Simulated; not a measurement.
A set of 12 reactions (redistribution), with CCSD(T)/CBS values in kJ/mol:

```tsv
reaction	ΔE
`[OH][GeH]([F])[GeH3]` + `[OH][In]([Cl])[Cl]` → `[F][GeH]([Cl])[GeH3]` + `[OH][In]([OH])[Cl]`	45.0
`O[SiH](O)[O][GeH3]` + `CO[Si](O)(F)F` → `O[SiH](O)O[Si](O)(F)F` + `C[O][GeH3]`	-7.3
`[NH2][In]([NH2])[Br]` + `FC([SiH3])[TeH]` → `[NH2][InH][Br]` + `N[SiH2]C(F)[TeH]`	-52.1
`C1[SiH2]S1` + `N#CC(N)O[SiH3]` → `N#C[SiH]1CS1` + `NCO[SiH3]`	-69.0
`C=CN[SiH3]` + `C[BH][GeH2][F]` → `C=CN[SiH2]C` + `[BH2][GeH2][F]`	5.7
`BOC[SiH3]` + `FC1([SiH2]S)BC1` → `FBOC[SiH3]` + `S[SiH2]C1BC1`	-276.8
`CB(S)O[SiH3]` + `BO[SiH3]` → `[SiH3]OB(S)O[SiH3]` + `BC`	21.6
`C[S][Al]([F])[SiH3]` + `CN[SiH](C)S` → `C[SiH](S)N[SiH3]` + `C[S][Al]([CH3])[F]`	-137.0
`[BH2][SbH][CH3]` + `B[SiH2]B[SiH2]C` → `B[SiH2][SbH][CH3]` + `BB[SiH2]C`	-86.6
`CC[Se]BF` + `OB(O)Br` → `CC[Se]B(O)O` + `FBBr`	11.6
`N[Si](F)([SiH3])S` + `F[SiH](F)[GeH3]` → `N[SiH]([SiH3])S` + `F[Si](F)(F)[GeH3]`	-7.8
`[SiH3]B[SiH3]` + `C[Se]C(C)=O` → `C[Se]B[SiH3]` + `CC(=O)[SiH3]`	-104.6
```

Gas-phase electronic energies from the program, PBE0-D4/def2-TZVP geometries. CBS: MP2 limit from def2 TZ/QZ plus the TZ coupled-cluster correction, frozen cores. This one scheme is used for every species. DFT in def2-TZVPP. B3LYP here is the variant with VWN-RPA as its local correlation; programs differ in this. Elements past krypton have def2 core potentials. For Br, Ge, In, Sb, Se, Te outer-core shells are correlated without core-valence functions, which leaves a few kJ/mol of doubt a bond. Scalar relativity is left out up to krypton. One conformer a species, not always the lowest. Close contacts that the SMILES don't draw, and that count in the energies: H···B 1.38 Å in `B[SiH2][SbH][CH3]`.

(1) Give the mean, mean absolute and largest difference (level minus CCSD(T)/CBS, kJ/mol) for: r2SCAN-D4, PBE0-D4, B3LYP-D4, ωB97X-V, B2PLYP, PBE, r2SCAN, B3LYP, HF/def2-TZVPP, CCSD/def2-TZVPP, CCSD(T)/def2-TZVPP, MP2/def2-QZVPP, HF/CBS(def2), CCSD/CBS(def2). (Best estimate.)

The largest T1 diagnostic in the set is 0.016, for `[OH][In]([OH])[Cl]` (customary mark 0.02).

CCSD(T)/CBS is a level of theory with its own doubt, and the functionals carry their triple-zeta basis error, so these figures describe this set and don't rank the functionals.

Answers

(1) The calculation gave: 
| level | mean | mean absolute | largest |
| --- | --- | --- | --- |
| r2SCAN-D4 | -0.6 | 5.3 | -23.0 |
| PBE0-D4 | 1.2 | 6.6 | -20.5 |
| B3LYP-D4 | 1.7 | 3.9 | 9.8 |
| ωB97X-V | 2.8 | 4.4 | 10.1 |
| B2PLYP | 1.1 | 1.8 | 3.1 |
| PBE | 3.4 | 9.5 | -30.6 |
| r2SCAN | -0.4 | 5.2 | -23.1 |
| B3LYP | 3.2 | 3.9 | 9.1 |
| HF/def2-TZVPP | 6.0 | 11.6 | 73.1 |
| CCSD/def2-TZVPP | 2.0 | 3.4 | 19.8 |
| CCSD(T)/def2-TZVPP | 1.4 | 1.8 | 9.2 |
| MP2/def2-QZVPP | -3.7 | 4.0 | -13.9 |
| HF/CBS(def2) | 5.6 | 11.7 | 72.5 |
| CCSD/CBS(def2) | 0.6 | 1.9 | 10.6 |

Wall-clock times of runs on species here (4 to 15 atoms): PBE0-D4/def2-TZVPP single point (48 runs), 1 to 7 s each on 2 to 4 threads, plus one NVIDIA H100 GPU for 5 of the runs; wB97X-V/def2-TZVPP single point (48 runs), 2.4 to 15 s each on 2 to 4 threads, plus one NVIDIA H100 GPU for 5 of the runs; MP2/def2-QZVPP single point (44 runs), 3.7 to 37 s each on 2 to 4 threads, plus one NVIDIA H100 GPU for 7 of the runs; PBE0-D4/def2-TZVP vibrational analysis (31 runs), 25 s to 4.4 min each on 2 to 4 threads, plus one NVIDIA H100 GPU for one of the runs. They ran on various AMD EPYC, Arm Neoverse and Intel Xeon processors (where recorded). Some hosts and some GPUs were shared, and the program was a development build.
